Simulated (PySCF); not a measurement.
Method: ωB97X-D3(BJ)/def2-TZVP // PBE0-D3(BJ)/def2-TZVP (PySCF). All species are isolated molecules in the gas phase. One relaxed conformer stands for a flexible species; it need not be the lowest. Delta-SCF ions had no search for a lower state. Excitations are Tamm–Dancoff values on a coarser integration grid. The basis has no diffuse functions, so Rydberg states are missing or too high.

Reference species (SMILES): `[SiH3][SiH2][SiH]=C` (C–Si–Si–Si torsion 111°) (neutral, multiplicity 1).

```
Item                                     Result
--------------------------------------  -------
S1–T1 gap (TDA)                         2.60 eV
vertical ionisation energy (Delta-SCF)  8.37 eV
HOMO–LUMO gap                           9.10 eV
S1 oscillator strength                    0.433
```

After one change: the S1–T1 gap (TDA) falls by 0.39 eV; the vertical ionisation energy (Delta-SCF) falls by 0.88 eV; the HOMO–LUMO gap drops by 1.16 eV; the S1 oscillator strength decreases by 0.064.

### Question
Which change was made? The new species is one of these.
A) `C[Si](=[SiH2])[SiH3]`
B) `[SiH2]=C([SiH3])[SiH3]`
C) `C/[SiH]=[SiH]\[SiH3]`
D) `C1[SiH2][SiH2][SiH2]1`

### Answer
C, `C/[SiH]=[SiH]\[SiH3]`
